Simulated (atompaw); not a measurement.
# hafnium: PAW (atompaw) pseudisation with PBE, scalar-relativistic reference atom.

The input file (atompaw 4.2.0.5):

```
Hf 72
GGA-PBE scalarrelativistic loggrid 2001 logderivrange -2 5 176
6 6 5 4 0 0
6 0 1.75
6 1 0.25
5 2 2
0 0 0
c
c
c
c
c
v
c
c
c
c
v
c
c
v
c
2
3.00 2.50 2.30 2.65
y
0.25
n
y
2.15
n
y
0.5
n
custom rrkj vanderbiltortho sinc
3 0 troulliermartins
2.85
2.85
3.00
3.00
3.00
3.00
PWSCFOUT
UPFDX 0.0125d0 UPFXMIN -7.d0 UPFZMESH 72.d0
END
```

Command:

```bash
atompaw < Hf.input > Hf.log
```

Output (summary file):

```
[... start of the log left out ...]
   Valence                  :     -617.82467118615750

 PAW parameters:
       lmax =            2
         rc =    3.0044654809515108
        irc =         1520
   rc_shape =    2.5160588699238109
    rc_vloc =    2.3024881329708089
    rc_core =    2.6572195560737648
   Vloc: Norm-conserving Troullier-Martins with l= 3;e=   0.0000E+00
   Projector type: RRKJ pseudization + Vanderbilt ortho.
   Sinc^2 compensation charge shape zeroed at   2.5161E+00

 Number of basis functions     6
 No.   n  nodes  l      Energy         Cp coeff         Occ
  1    6    5    0   -0.3930479E+00  0.3912137E+03  0.1750000E+01
  2  999    6    0    0.2500000E+00  0.4099949E+02  0.0000000E+00
  3    6    4    1   -0.1160570E+00  0.7961850E+02  0.2500000E+00
  4  999    5    1    0.2150000E+01  0.1686224E+00  0.0000000E+00
  5    5    2    2   -0.2205244E+00 -0.5038297E+01  0.2000000E+01
  6  999    3    2    0.5000000E+00  0.2115790E+00  0.0000000E+00

 Eigenvalues of overlap operator (in the basis of projectors):
    1       -2.70406863E+02
    2       -3.74128896E-01
    3        3.62576707E-02
    4        7.36861841E+00
    5        3.15347969E+02
    6        6.42942849E+02

The overlap operator has at least one negative eigenvalue!
It might be not positive definite...
Program is stopping.
This probably means that your projectors are too similar
or that your PAW basis is incomplete.
Advice: try to change your input parameters (f.i. : reference energies).
```

The run stopped because the overlap operator built from these waves and projectors is not positive definite.

The run took about 11 s on one core of a shared server CPU.
